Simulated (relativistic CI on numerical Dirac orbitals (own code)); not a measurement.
Calculated at this level of theory: Dirac-Coulomb-Breit CI, separate exchange-only KLI orbitals for each configuration, a model potential for QED, unscaled Slater integrals (own radial code, finite nucleus).

Configuration list (outside the closed core [Ne]): 3s, 3p, 3d, 4s, 4p, 4d, 4f, 5s, 5p, 5d, 5f, 5g, 6s, 6p, 6d, 7s, 7p. Levels of other configurations are missing.

At this charge energies of transitions that change n are usually good to better than 1 %, and those within a shell (Δn = 0) to a few per cent.

Outline of the computed level scheme of Mc CV. Lowest level of each configuration: 3s 2S_1/2 at 0.0 eV; 3p 2P°_1/2 at 302.6 eV; 3d 2D_3/2 at 4219.1 eV; 4s 2S_1/2 at 10311.8 eV; 4p 2P°_1/2 at 10432.2 eV; 4d 2D_3/2 at 12013.2 eV; 4f 2F°_5/2 at 12340.1 eV; 5s 2S_1/2 at 14779.0 eV; 5p 2P°_1/2 at 14837.7 eV.

Some strong electric-dipole decays among the lowest 15 levels: 4f 2F°_5/2 → 3d 2D_3/2 (1.7e+15 s⁻¹); 4f 2F°_7/2 → 3d 2D_5/2 (1.7e+15 s⁻¹); 4d 2D_5/2 → 3p 2P°_3/2 (8.2e+14 s⁻¹); 4p 2P°_1/2 → 3s 2S_1/2 (6.6e+14 s⁻¹); 4s 2S_1/2 → 3p 2P°_3/2 (5.8e+14 s⁻¹); 4d 2D_3/2 → 3p 2P°_1/2 (4.0e+14 s⁻¹); 5p 2P°_1/2 → 3s 2S_1/2 (3.4e+14 s⁻¹); 5s 2S_1/2 → 3p 2P°_3/2 (2.4e+14 s⁻¹).

Run time: the run behind this took 1.6 s (wall time) on one thread (processor not recorded).
